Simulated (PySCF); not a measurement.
Molecule: SMILES [O]=[V]([F])([F])[F], F3OV.

Bonds (- single, = double, # triple, : aromatic): O1=V2 1.531 Å, V2-F3 1.699 Å, V2-F4 1.699 Å, V2-F5 1.699 Å.

Geometry PBE0-D3(BJ)/def2-SVP throughout; GIAO in PySCF 2.14, gas phase, one conformer, non-relativistic; equivalent atoms averaged; basis pcSseg-2.

Q: How do the absolute shieldings σ depend on the functional? (ppm; last column core-seconds on shared hosts with different chips, so compare them loosely; the GGAs took longer than the global hybrids here, which isn't the general rule, and the cause wasn't traced)

A: 
```csv
functional,kind,O1,V2,F3/F4/F5,core-s
HF,Hartree–Fock,-2459.9,-1723.1,33.6,19
LDA,LDA,-834.4,-1122.0,-172.5,34
PBE,GGA,-810.8,-1098.2,-157.8,39
BLYP,GGA,-833.2,-1124.4,-164.1,39
BP86,GGA,-815.9,-1103.9,-160.0,41
OPBE,GGA,-788.1,-1103.7,-149.1,41
KT2,GGA,-807.2,-1097.8,-156.9,41
KT3,GGA,-806.1,-1119.2,-153.6,41
B97-D,GGA,-830.7,-1160.3,-165.7,41
B3LYP,global hybrid,-1028.1,-1211.2,-146.4,30
PBE0,global hybrid,-1050.4,-1200.2,-132.9,29
mPW1PW91,global hybrid,-1062.8,-1213.2,-136.7,29
WP04,global hybrid,-1062.3,-1348.6,-191.5,21
B97-2,global hybrid,-1018.9,-1221.0,-140.4,19
BHandHLYP,global hybrid,-1413.4,-1343.7,-95.6,20
CAM-B3LYP,range-separated hybrid,-1102.9,-1208.2,-116.2,26
wB97X-D,range-separated hybrid,-1075.7,-1209.3,-120.9,14
LC-wPBE,range-separated hybrid,-1051.3,-1131.9,-80.1,34
```

Q: Which nucleus moves most, in ppm?

A: O1 (oxygen bonded to V): from -2459.9 ppm with HF to -788.1 ppm with OPBE. The smallest spread is 225.1 ppm, at F3/F4/F5.

Hardware for the timed runs behind this: one thread of Arm Neoverse N1 or Intel Xeon Platinum 8488C (where recorded). Some machines were shared with other jobs.
